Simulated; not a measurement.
Consider the ligand exchange at a B–C bond: `CB(C)CO` + HCl → `CB(C)Cl` + CH₃OH.

Gas-phase electronic energies from the program, PBE0-D4/def2-TZVP geometries. CCSD(T)/CBS adds triple-zeta CCSD(T) − MP2 to the extrapolated MP2 energy (def2 sets, frozen cores). This one scheme is used for every species. Functionals use def2-TZVPP. Each species was taken in one conformer, which may not be the lowest.

`CB(C)CO`:

Z-matrix (Å, degrees):
```
C
B 1 1.568
H 1 1.096 2 111.1
H 1 1.099 2 109.5 3 116.0
H 1 1.091 2 114.7 3 -123.6
C 2 1.565 1 121.4 3 129.4
C 2 1.566 1 120.1 3 -51.5
H 6 1.096 2 110.8 1 51.3
H 6 1.092 2 115.2 1 175.2
H 6 1.098 2 108.7 1 -63.5
O 7 1.417 2 119.1 1 4.5
H 7 1.107 2 107.1 1 -121.6
H 7 1.100 2 108.1 1 127.1
H 11 0.959 7 108.3 2 -27.6
```

HCl:

Z-matrix (Å, degrees):
```
Cl
H 1 1.279
```

`CB(C)Cl`:

Z-matrix (Å, degrees):
```
C
B 1 1.558
H 1 1.093 2 112.6
H 1 1.099 2 107.0 3 -116.3
H 1 1.091 2 114.0 3 126.1
C 2 1.558 1 123.9 3 26.8
Cl 2 1.771 1 118.0 3 -153.2
H 6 1.093 2 112.5 1 27.0
H 6 1.091 2 114.0 1 153.1
H 6 1.099 2 107.0 1 -89.2
```

CH₃OH:

```xyz
6

C    -0.026   -0.035    0.353
O    -0.455   -0.068   -0.988
H    -0.873   -0.344    0.967
H     0.275    0.971    0.671
H     0.804   -0.727    0.545
H     0.275    0.203   -1.548
```

```
             level  ΔE (kcal/mol)  difference from CCSD(T)/CBS
            PBE-D4          -23.5                          0.6
         r2SCAN-D4          -24.3                         -0.2
           ωB97X-V          -24.0                          0.1
           ωB97M-V          -23.8                          0.3
            B2PLYP          -25.2                         -1.1
            r2SCAN          -24.5                         -0.4
    MP2/def2-TZVPP          -25.3                         -1.2
CCSD(T)/def2-TZVPP          -24.0                          0.1
     HF/def2-QZVPP          -26.9                         -2.8
     MP2/CBS(def2)          -25.4                         -1.3
       CCSD(T)/CBS          -24.1                            0
```

Largest T1 diagnostic among the species: 0.010.

In def2-TZVPP, CCSD(T) changes the Hartree–Fock value by +3.0 kcal/mol (the triples alone add +0.0 kcal/mol) and MP2 changes it by +1.8 kcal/mol. The D4 term adds +0.8 kcal/mol with B3LYP and +0.5 kcal/mol with PBE0; it sums over pairs of atoms, weighted by their polarisabilities, and B3LYP, whose exchange is more repulsive, gets the larger term.

B3LYP here is the variant with VWN-RPA as its local correlation; programs differ in this.

CCSD(T)/CBS has its own doubt, a few kJ/mol and more with outer-core shells, so smaller differences from it don't rank the levels.

Wall-clock times of runs on species here (2 to 14 atoms): PBE0-D4/def2-TZVPP single point (4 runs), 0.2 to 4.8 s each on 2 to 4 threads; r2SCAN-D4/def2-TZVPP single point (4 runs), 0.6 to 8 s each on 2 to 4 threads; wB97X-V/def2-TZVPP single point (4 runs), 0.6 to 13 s each on 2 to 4 threads; PBE0-D4/def2-TZVP vibrational analysis (3 runs), 1.5 to 86 s each on 2 to 4 threads; MP2/def2-QZVPP single point (2 runs), 13 to 49 s each on 4 threads; CCSD(T)/def2-QZVPP single point (2 runs), 0.95 to 87 s each on 2 threads. They ran on Arm Neoverse N1 or Arm Neoverse V1 (where recorded). Some hosts were shared, so the times are rough. The program was a development build.
